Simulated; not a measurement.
`FC[CH2][GeH2][F]` + H–F → `[F][GeH2][F]` + `CCF`  (ligand exchange at a Ge–C bond)

Computed with an electronic-structure code on PBE0-D4/def2-TZVP structures; ΔE is electronic, products minus reactants. CBS: MP2 limit from def2 TZ/QZ plus the TZ coupled-cluster correction, frozen cores. This one scheme is used for every species. Functionals use def2-TZVPP. B3LYP here is the variant with VWN-RPA as its local correlation; programs differ in this. For Ge outer-core shells are correlated without core-valence functions, which leaves a few kJ/mol of doubt a bond. Scalar relativity is left out up to krypton. One conformer a species, not always the lowest.

**Question.** Is it downhill or uphill in electronic energy at CCSD(T)/CBS, and by how much? (An estimate is asked.)

**Answer.** Computed: Downhill: ΔE = -72.0 kJ/mol.

**Question.** What do these levels give: B3LYP, HF/def2-TZVPP, MP2/def2-TZVPP, SCS-MP2/def2-TZVPP, HF/def2-QZVPP, MP2/CBS(def2)? (Estimate.)

**Answer.** Computed: B3LYP -94.4, HF/def2-TZVPP -107.4, MP2/def2-TZVPP -75.3, SCS-MP2/def2-TZVPP -83.9, HF/def2-QZVPP -110.2, MP2/CBS(def2) -69.8 kJ/mol.

Largest T1 diagnostic among the species: 0.012.

The D4 term adds +8.6 kJ/mol with B3LYP and +4.8 kJ/mol with PBE0; it sums over pairs of atoms, weighted by their polarisabilities, and B3LYP, whose exchange is more repulsive, gets the larger term. In def2-TZVPP, CCSD(T) changes the Hartree–Fock value by +29.9 kJ/mol (the triples alone add +2.6 kJ/mol) and MP2 changes it by +32.0 kJ/mol.

Wall times of runs on species here (2 to 11 atoms): CCSD(T)/def2-QZVPP single point, 0.75 s on 2 threads; CCSD(T)/def2-TZVPP single point (4 runs), 0.25 s to 5.7 min each on 2 to 4 threads; PBE0-D4/def2-TZVP relaxation (4 runs), 0.76 to 24 s each on 2 to 4 threads; PBE0-D4/def2-TZVP vibrational analysis (3 runs), 1.2 to 30 s each on 2 threads. The processor was Arm Neoverse V1 (where recorded). Some hosts were shared with other jobs. The program was a development build.
